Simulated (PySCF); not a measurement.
Al(H)2(F)(OH2) (AlFH₄O), SMILES O.[F][AlH2] (of its parts, which are bonded in the computed structure), neutral, multiplicity 1.

Geometry: PBE0-D3(BJ)/def2-TZVP.

All values below come from PySCF 2.14.0 with PBE0-D3(BJ)/def2-TZVP.

Frequencies are harmonic and unscaled.

Computed normal modes with their intensities:
```csv
mode,ν (cm⁻¹),IR (km/mol),moving atoms (share of kinetic energy)
1,141,23.9,"H 56 %, F 19 %, O 18 %"
2,200,49.6,"H 61 %, F 24 %, Al 8 %"
3,383,2.9,"H 57 %, O 23 %, Al 20 %"
4,396,123.1,"H 46 %, O 36 %, Al 18 %"
5,498,81.0,H 87 %
6,577,180.9,"H 76 %, O 10 %"
7,643,218.4,"H 82 %, Al 9 %"
8,721,88.4,"H 60 %, F 29 %, Al 9 %"
9,756,121.2,"H 75 %, F 15 %, Al 9 %"
10,819,308.1,"H 52 %, Al 30 %, F 17 %"
11,1625,111.3,H 93 %
12,1893,246.0,H 96 %
13,1936,183.6,H 97 %
14,3780,76.8,H 96 %
15,3885,155.6,H 93 %
```
